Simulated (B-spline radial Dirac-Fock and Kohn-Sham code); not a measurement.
## How the binding energies of Np⁸³⁺ add up

System: the Np⁸³⁺ ion in the configuration [He] 2s2 2p6; nuclear rms radius 5.7436 fm (A = 237).

These are calculated numbers from an atomic code on a B-spline grid; the model is Dirac-Fock energy differences between relaxed states, corrected for Breit and QED terms. The model has no electron correlation. Energies are counted from the vacuum level.

All terms are in eV, carry their sign (relaxation lowers the binding energy) and add up to the binding energy; ⟨r⟩ is the mean radius of the orbital in the initial state.

```tsv
subshell	−ε (Koopmans)	relaxation	Breit	self-energy	vacuum polarisation	binding energy	⟨r⟩ (bohr)
K (1s)	128301.1	-28.44	-472.79	-359.00	91.00	127531.9	0.013
L1 (2s)	30798.9	-3.23	-56.98	-61.57	14.99	30692.1	0.055
L2 (2p1/2)	30102.3	-5.58	-97.43	-6.95	2.03	29994.3	0.044
L3 (2p3/2)	25924.4	-3.14	-47.81	-6.87	-0.23	25866.4	0.054
```

For the deepest level, K (1s), the Breit terms make up -0.371 % of the binding energy, QED -0.210 % and orbital relaxation -0.022 %.

Spin-orbit splittings: 2p 4128.0 eV.

Going to the tabulated ground configuration of the next ion removes an electron from L3 (2p3/2), computed at 25866.4 eV. NIST lists 25870 ± 190 eV as the ionisation energy of this species (theoretical), +3.64 eV from the computed value, within the stated uncertainty.
